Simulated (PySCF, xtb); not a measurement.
Ga2(mu-H)2(H)4 (Ga2H6), SMILES [GaH3].[GaH3] (of the two monomers; the molecule is their bridged dimer), neutral, multiplicity 1.

GFN2-xTB in xtb at its own geometry gives an orbital gap of 5.60 eV and a dipole moment of 0.11 D.

The structure is a stationary point at r2SCAN-D4/def2-TZVP. The isomer is the one that the SMILES or the coordinates give; other isomers of the formula were not compared.

Q: What does PBE/def2-TZVPD run with PySCF give? (An estimate is asked for; the answer gives what the named calculation found.)

A: gap 5.48 eV (levels -7.45 and -1.97 eV), dipole 0.00 D.
